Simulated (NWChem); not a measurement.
Species: C2H9BO; SMILES of its parts BC.CO

```xyz
13

B      0.7421    -0.7892    -0.3190
H      0.8830    -0.5341    -1.5072
H      1.7786    -1.1142     0.2446
C     -0.5447    -1.6648     0.0656
H     -0.7230    -1.7513     1.1537
H     -0.3673    -2.6945    -0.2898
H     -1.4889    -1.3406    -0.4062
C     -0.5372     1.5463    -0.1759
O      0.5313     0.7474     0.3205
H     -1.5146     1.0930     0.0454
H     -0.4011     1.5994    -1.2622
H     -0.4713     2.5547     0.2564
H      0.4791     0.6618     1.2814
```
Atoms are numbered in this order, from 1.

Computed with NWChem. Pople sets run with spherical d functions. Geometry: optimised at PBE0/def2-SVP. Static field.

```
level             basis functions  isotropic polarisability (bohr³)  anisotropy (bohr³)  relative time
----------------  ---------------  --------------------------------  ------------------  -------------
PBE0/6-31G*                    74                              40.8                 5.3              1
PBE0/6-31+G*                   90                              46.6                 5.1              2
PBE0/def2-SVP                 101                              42.9                 5.1              1
PBE0/def2-SVPD                155                              51.0                 6.6              4
PBE0/def2-TZVP                178                              48.9                 6.3              6
PBE0/aug-cc-pVDZ              173                              52.1                 6.9              6
```

Relative times are rough (shared machine, one core).
